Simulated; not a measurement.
Level of theory: frozen-core CCSDT(Q)/6-31g // B3LYP-D3(BJ)/def2-TZVP.

Input:
```yaml
crystal:
  periodic: [false, false, false]
  atoms:
    - { symbol: C, position_ang: [-1.128487, -0.211378, -0.156689] }
    - { symbol: O, position_ang: [0.128455, -0.712089, 0.068557] }
    - { symbol: C, position_ang: [1.126582, 0.224704, 0.155992] }
    - { symbol: H, position_ang: [-1.369229, 0.751616, 0.278166] }
    - { symbol: H, position_ang: [-1.87243, -0.976188, -0.316644] }
    - { symbol: H, position_ang: [2.084856, -0.193275, 0.422653] }
    - { symbol: H, position_ang: [1.030254, 1.11661, -0.452035] }
basis:
  gaussian: { orbitals: "6-31g" }
correlation:
  method: ccsdt_q
magnetization:
  spin_polarized: true
  initial_magnetization: 2
```

Output:

```
WARN dft: RAYON_NUM_THREADS=2 ignored (pool sized by the plan → 2); use --threads N
Functional definition: HF
799 factors; integrals over basis functions are off by at most 6.0e-8 eV
mean field evaluation 1: about -4155.0095 eV, gradient 1.3e1 eV
mean field evaluation 2: about -4155.0175 eV, gradient 1.3e1 eV
mean field evaluation 4: about -4156.1855 eV, gradient 2.8e0 eV
mean field evaluation 8: about -4156.2518 eV, gradient 1.1e-1 eV
mean field evaluation 16: about -4156.2254 eV, gradient 9.0e-1 eV
mean field -4156.25198283 eV, -152.7394431600 hartree, gradient 8.2e-6 eV, S^2 2.021153; 0 other end points of the search recorded, 0 dependent functions left out
3 core orbitals not correlated
reference -4156.25198283 eV, -152.7394431600 hartree; 10, 8 occupied and 22, 24 virtual orbitals, 799 factors
second order -7.09875314 eV of doubles, -0.00000000 eV of singles
cycle   1  -7.50299651 eV  change   -4.0e-1 eV  update   8.5e-2
cycle   2  -7.88912111 eV  change   -3.9e-1 eV  update   3.4e-2
cycle   3  -8.09062070 eV  change   -2.0e-1 eV  update   2.1e-2
cycle   4  -8.09042250 eV  change    2.0e-4 eV  update   7.1e-3
cycle   5  -8.08862366 eV  change    1.8e-3 eV  update   3.7e-3
cycle   6  -8.09089366 eV  change   -2.3e-3 eV  update   1.3e-3
cycle   7  -8.09078415 eV  change    1.1e-4 eV  update   5.2e-4
cycle   8  -8.09068646 eV  change    9.8e-5 eV  update   2.3e-4
cycle   9  -8.09077657 eV  change   -9.0e-5 eV  update   1.1e-4
cycle  10  -8.09079002 eV  change   -1.3e-5 eV  update   4.0e-5
cycle  11  -8.09078835 eV  change    1.7e-6 eV  update   1.9e-5
cycle  12  -8.09080361 eV  change   -1.5e-5 eV  update   7.9e-6
cycle  13  -8.09080924 eV  change   -5.6e-6 eV  update   3.6e-6
cycle  14  -8.09081123 eV  change   -2.0e-6 eV  update   1.7e-6
cycle  15  -8.09081236 eV  change   -1.1e-6 eV  update   7.1e-7
perturbative correction -0.01729668 eV, -0.0006356411 hartree
Total energy: -4164.36009186 eV, -153.0374106711 hartree
```
